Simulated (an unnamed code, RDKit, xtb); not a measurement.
System: C6H14O (charge 0, singlet). SMILES: CCCCCCO

Atoms: C1, C2, C3, C4, C5, C6, O7, H8, H9, H10, H11, H12, H13, H14, H15, H16, H17, H18, H19, H20, H21. Bonds: C1-C2, C1-H8, C1-H9, C1-H10, C2-C3, C2-H11, C2-H12, C3-C4, C3-H13, C3-H14, C4-C5, C4-H15, C4-H16, C5-C6, C5-H17, C5-H18, C6-O7, C6-H19, C6-H20, O7-H21.

Optimised bond lengths (Å) and angles (degrees) at several levels: GFN-FF with xtb; MMFF94 with RDKit; UFF with RDKit; GFN1-xTB with xtb; GFN2-xTB with xtb; B3LYP-D3(BJ)/def2-TZVP with the unnamed code.

| coordinate | GFN-FF | MMFF94 | UFF | GFN1-xTB | GFN2-xTB | B3LYP-D3(BJ)/def2-TZVP |
|---|---|---|---|---|---|---|
| C1-C2 | 1.521 | 1.520 | 1.526 | 1.528 | 1.524 | 1.526 |
| C1-H8 | 1.092 | 1.095 | 1.111 | 1.091 | 1.088 | 1.093 |
| C1-H10 | 1.092 | 1.094 | 1.110 | 1.090 | 1.087 | 1.091 |
| C2-C3 | 1.529 | 1.528 | 1.533 | 1.532 | 1.527 | 1.527 |
| C2-H11 | 1.098 | 1.096 | 1.112 | 1.095 | 1.093 | 1.095 |
| C3-H13 | 1.097 | 1.097 | 1.113 | 1.095 | 1.093 | 1.096 |
| C5-C6 | 1.524 | 1.523 | 1.531 | 1.534 | 1.529 | 1.521 |
| C5-H17 | 1.096 | 1.097 | 1.112 | 1.094 | 1.092 | 1.094 |
| C2-C1-H8 | 111.2 | 111.0 | 110.3 | 110.5 | 110.5 | 111.1 |
| C2-C1-H10 | 112.1 | 110.3 | 109.6 | 110.2 | 110.6 | 111.5 |
